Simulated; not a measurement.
Geometry optimisation, RKS B3LYP-D4/STO-3G.

The input (input.yaml):

```yaml
crystal:
  periodic: [false, false, false]
  atoms:
    - { symbol: C, position_ang: [-0.3862, -1.5951, -0.103] }
    - { symbol: C, position_ang: [-0.1748, -0.0676, -0.379] }
    - { symbol: C, position_ang: [0.9213, 0.0958, -1.4176] }
    - { symbol: F, position_ang: [-1.2374, 0.4499, -0.9603] }
    - { symbol: Si, position_ang: [0.1198, 0.93, 1.2017] }
    - { symbol: O, position_ang: [-1.2383, 1.08, 2.1725] }
    - { symbol: F, position_ang: [0.5581, 2.4352, 0.8154] }
    - { symbol: H, position_ang: [-0.6349, -2.0523, -1.0565] }
    - { symbol: H, position_ang: [0.433, -2.0277, 0.3853] }
    - { symbol: H, position_ang: [-1.297, -1.6855, 0.5685] }
    - { symbol: H, position_ang: [1.0828, 1.147, -1.6559] }
    - { symbol: H, position_ang: [0.7266, -0.4284, -2.3134] }
    - { symbol: H, position_ang: [1.8591, -0.2656, -1.0442] }
    - { symbol: H, position_ang: [1.1924, 0.3481, 2.0301] }
    - { symbol: H, position_ang: [-1.9465, 1.5855, 1.7857] }
basis:
  gaussian: { orbitals: STO-3G }
hamiltonian:
  xc: b3lyp
  dispersion: d4
relax:
  f_tol: 0.02
  max_steps: 40
```

Launched with:

```bash
$ dft run input.yaml --threads 1 --pin off --max-ram 2048MiB --backend cpu --events-out ev --progress --plain --runs-dir out
```

**Question.** Where does it end, and by what steps?

**Answer.** It converged. The force dipped under the threshold on the way, but the program's further checks kept it going. Limits of this set-up: minimal basis. After 22 steps the energy has fallen by 1.120 eV; H15 moved furthest, 1.10 Å.

```tsv
step	energy less start (eV)	largest force component (eV/Å)	accepted
0	0.0000	5.869	yes
1	-0.8588	1.099	yes
2	-0.9338	0.516	yes
3	-0.9443	0.264	yes
4	-0.9478	0.073	yes
5	-0.9486	0.020	yes
6	-0.9490	0.039	yes
7	-0.9494	0.046	yes
8	-0.9499	0.071	yes
9	-0.9505	0.186	yes
10	-0.9514	0.192	yes
11	-0.9538	0.427	yes
12	-0.9605	0.513	yes
13	-0.9904	1.007	yes
14	-1.0528	0.949	yes
15	-1.0576	0.867	yes
16	-1.0797	0.682	yes
17	-1.1124	0.230	yes
18	-1.1176	0.125	yes
19	-1.1108	0.257	no
20	-1.1201	0.017	yes
21	-1.1204	0.021	yes
22	-1.1204	0.011	yes
```

```xyz
15
Properties=species:S:1:pos:R:3
C -0.264 -1.635 -0.012
C -0.199 -0.084 -0.226
C 0.726 0.266 -1.443
F -1.537 0.382 -0.529
Si 0.215 0.919 1.386
O -1.293 1.666 1.612
F 1.392 2.021 1.099
H -0.598 -2.144 -0.930
H 0.733 -2.018 0.255
H -0.962 -1.889 0.801
H 0.766 1.354 -1.604
H 0.359 -0.214 -2.364
H 1.749 -0.092 -1.248
H 0.636 0.085 2.499
H -1.746 1.332 0.733
```

The run took 110 s on 1 thread of Arm Neoverse V1, on a shared host, peak memory 0.15 GiB.
